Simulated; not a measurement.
The numbers below are computed, except where a source is named.
Md3+, configuration [Hg] 5f12 6p4 6d2 (not the ground configuration).

Level of theory: scalar-relativistic Kohn-Sham, BLYP, spin-unpolarised, spherical densities, finite nucleus; Fermi nuclear charge, rms radius 5.89 fm (estimated from 0.836 A^(1/3) + 0.57 fm) (a radial shooting solver on a logarithmic mesh with Libxc functionals).

Energy parts (Ry):
part                        energy
total                  -71211.5929
kinetic                 87497.2996
electron-nucleus      -183484.6407
Hartree                 25897.4879
exchange-correlation    -1121.7397

Orbitals (lengths in bohr, moments of r in powers of bohr; <r^-3> diverges for s and p1/2):
| orbital | occ. | eigenvalue (Ry) | <r^2> | <r^-3> |
|---|---|---|---|---|
| 1s | 2 | -10749.82 | 0.0001987 | - |
| 2s | 2 | -2088.060 | 0.002930 | - |
| 2p | 6 | -1671.155 | 0.002774 | 71470 |
| 3s | 2 | -544.3292 | 0.01883 | - |
| 3p | 6 | -431.0028 | 0.02105 | 18000 |
| 3d | 10 | -346.4819 | 0.01770 | 1817 |
| 4s | 2 | -147.7473 | 0.08520 | - |
| 4p | 6 | -110.8772 | 0.1023 | 4968 |
| 4d | 10 | -78.67232 | 0.1106 | 465.6 |
| 4f | 14 | -46.30917 | 0.1040 | 107.7 |
| 5s | 2 | -36.09287 | 0.3453 | - |
| 5p | 6 | -24.21902 | 0.4477 | 1296 |
| 5d | 10 | -13.12764 | 0.6008 | 102.5 |
| 6s | 2 | -7.10599 | 1.623 | - |
| 6p | 4 | -4.26546 | 2.530 | 210.6 |
| 5f | 12 | -3.01877 | 1.233 | 13.25 |
| 7s | 0 | -1.96942 | 8.815 | - |
| 6d | 2 | -1.93209 | 5.487 | 8.998 |
| 7p | 0 | -1.38212 | 14.08 | 35.74 |

The highest occupied level is 6d at -26.287 eV. The configuration is held as typed, so some empty levels lie below it. The density falls to 0.001 e/bohr^3 at r = 3.74 bohr. The electron density at the nucleus is 1.497e+07 e/bohr^3 (large components only).

The run behind this needed 0.68 s on one thread (processor not recorded).
